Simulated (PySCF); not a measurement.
Cost against size for one kind of job: PBE0-D3(BJ)/def2-SVP geometry optimisation, gas phase in PySCF; work: geometry optimisation from a GFN2-xTB start shaken at random. Hardware: an Arm Neoverse V2 with one thread (shared host). Other jobs ran on the host; a repeat could differ by tens of per cent or more. Peak memory is the resident size of the whole Python process, interpreter and libraries included.

```
     species (SMILES)  atoms  electrons  basis functions  SCF cycles  gradient evaluations  wall time  peak memory
                BCCOC     14         40              115          42                     7       23 s     0.51 GiB
                CBOCC     14         40              115          61                     9          ?            ?
              COB(C)C     14         40              115          37                     6       20 s     0.45 GiB
      CC1=C[SiH2]C=C1     14         52              128          35                     5       29 s     0.50 GiB
   C#C[C@H]1CC[SiH2]1     14         52              128          85                    12       73 s     0.50 GiB
           C=CBC1CCC1     18         52              153          93                    14          ?            ?
B[C@@H]1C[C@@H]1C1CC1     18         52              153          52                     9          ?            ?
```

Estimate the withheld figures.

`CBOCC`: 34 s, 0.48 GiB; `C=CBC1CCC1`: 1.8 min, 0.62 GiB; `B[C@@H]1C[C@@H]1C1CC1`: 76 s, 0.63 GiB.

Which species took longest, and how many times the shortest run?

`C=CBC1CCC1`, at 1.8 min: about 5.4 times the shortest (20 s).
